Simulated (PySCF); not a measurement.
## Spectroscopy problems

One averaged value for each set of equivalent atoms, no solvent, one conformer, relativity neglected. Geometry from GFN2-xTB; PBE0/pcSseg-1 with gauge-including orbitals; PySCF 2.14.0 with density-fitted response routines.

Referencing at the same level of theory: $^{1}$H and $^{13}$C vs TMS. Splittings of carbon signals by F and P are missing where no couplings were computed. Where no couplings were computed, multiplicities follow the n + 1 count of equivalent neighbours, and m marks all less simple cases (inequivalent or close neighbours, rings, F or P nearby). Shifts are as computed. Against solution values, carbons near 30 ppm lie about +3 ppm off and those near 130 ppm about +5 ppm. Of 1309 compounds with measured shifts, 239 miss one by over three times the rms of a fit or turn the order of signals round; such compounds aren't used in these exercises.

Task: C₇H₆F₂. $^{1}$H NMR (600 MHz, computed): δ 7.87 (m, 1H), 5.86 (m, 1H), 5.78 (m, 1H), 2.10 (s, 3H). $^{13}$C{$^{1}$H} NMR (computed): δ 160.4 (CH), 147.6 (C), 133.3 (C), 132.0 (CH2), 115.3 (C), 84.6 (C), 25.7 (CH3). Identify the compound.

Result: `InChI=1S/C7H6F2/c1-6(2)3-4-7(9)5-8/h5H,1H2,2H3/b7-5+`. Rings plus π bonds: 4 (no ring in the answer). 7 carbon signals for 7 carbons: no two carbons are equivalent. Carbon types of the structure: 4 × C, 1 × CH, 1 × CH2, 1 × CH3, which accounts for all hydrogens. δC 160.4: alkene CH; an sp2 carbon of a C=C bond. δC 147.6, 133.3: fully substituted alkene carbon; the olefinic region. δC 132.0: terminal =CH2 carbon; as expected for a trigonal carbon in a double bond. δC 115.3, 84.6: alkyne carbon.

The shifts were computed for this structure.

Task: C₇H₆F₂. $^{1}$H NMR (400 MHz, computed): δ 7.45 (m, 1H), 7.06 (m, 1H), 7.05 (m, 1H), 2.42 (s, 3H). $^{13}$C{$^{1}$H} NMR (computed): δ 171.7 (C), 171.5 (C), 136.9 (CH), 126.7 (C), 116.4 (CH), 109.4 (CH), 18.0 (CH3). Give a structure.

Result: 2,4-difluorotoluene (Cc1ccc(F)cc1F). Rings plus π bonds: 4 (1 ring in the answer). 7 carbon signals for 7 carbons: no two carbons are equivalent. Carbon types of the structure: 3 × C, 3 × CH, 1 × CH3, which accounts for all hydrogens. δC 171.7, 171.5: aromatic carbon bearing fluorine; the electronegative substituent deshields the carbon that carries it. δC 136.9, 116.4, 109.4: aromatic CH. δC 126.7: substituted aromatic carbon. δH 7.45, 7.06, 7.05: hydrogen on an aromatic CH; the ring current deshields protons in the ring plane.

The data come from this structure; uniqueness wasn't tested.

Task: C₇H₆F₂. $^{1}$H NMR (300 MHz, computed): δ 7.81 (m, 1H), 1.55 (m, 1H), 0.97 (m, 2H), 0.87 (m, 2H). $^{13}$C{$^{1}$H} NMR (computed): δ 158.9 (CH), 148.1 (C), 120.5 (C), 68.0 (C), 12.7 (CH2), 3.2 (CH). Give a structure.

Result: SMILES F/C=C(/F)C#CC1CC1. The formula gives 4 degrees of unsaturation (1 ring in the answer). 6 carbon signals for 7 carbons: some carbons are equivalent by symmetry or fast rotation. Carbon types of the structure: 3 × C, 2 × CH, 2 × CH2, which accounts for all hydrogens. δC 158.9: alkene CH; the olefinic region. δC 148.1: fully substituted alkene carbon; as expected for a trigonal carbon in a double bond. δC 120.5, 68.0: alkyne carbon. δH 7.81: hydrogen on an alkene CH; olefinic region.

The shifts were computed for this structure.

Timing: 3 timed runs behind this (PBE0/pcSseg-1 NMR shielding; inputs of 15 atoms) took 22 to 56 s of wall time each, on one thread of Arm Neoverse N1 (where recorded). Some hosts were shared, so the times are rough.
